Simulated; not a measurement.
Species: At18+. Configuration: [Xe] 4f11 6s2 (not the ground configuration). All-electron calculation, Dirac Kohn-Sham, LDA (Slater exchange, Perdew-Wang correlation), spin-unpolarised, spherical densities, point nucleus; open shells fill j = l - 1/2 first. Program: a radial shooting solver on a logarithmic mesh with Libxc functionals. Some entries of the table are withheld. Estimate them.

orbital,occ.,eigenvalue (hartree),<1/r> (bohr^-1)
1s1/2,2,-3533.635,107.3
2s1/2,2,-654.4143,26.70
2p1/2,2,-630.0357,26.63
2p3/2,4,-534.5865,20.80
3s1/2,2,-172.8172,9.778
3p1/2,2,-161.7972,9.684
3p3/2,4,-140.2466,8.153
3d3/2,4,-122.3190,8.055
3d5/2,6,-117.7846,7.723
4s1/2,2,(1),4.224
4p1/2,2,(2),(3)
4p3/2,4,(4),(5)
4d3/2,4,-34.93803,(6)
4d5/2,6,-33.87432,(7)
4f5/2,6,-23.68854,3.041
4f7/2,5,-23.42056,2.999
5s1/2,2,-21.13555,1.967
5p1/2,2,(8),(9)
5p3/2,4,(10),(11)
6s1/2,2,-11.16639,1.091

Answer. 
(1) 4s1/2 eigenvalue (hartree): -53.19753
(2) 4p1/2 eigenvalue (hartree): -48.35878
(3) 4p1/2 <1/r> (bohr^-1): 4.119
(4) 4p3/2 eigenvalue (hartree): -42.78038
(5) 4p3/2 <1/r> (bohr^-1): 3.592
(6) 4d3/2 <1/r> (bohr^-1): 3.419
(7) 4d5/2 <1/r> (bohr^-1): 3.304
(8) 5p1/2 eigenvalue (hartree): -19.21096
(9) 5p1/2 <1/r> (bohr^-1): 1.882
(10) 5p3/2 eigenvalue (hartree): -17.70399
(11) 5p3/2 <1/r> (bohr^-1): 1.702

Timing: the run behind this needed 0.17 s (wall time) on one thread (processor not recorded).
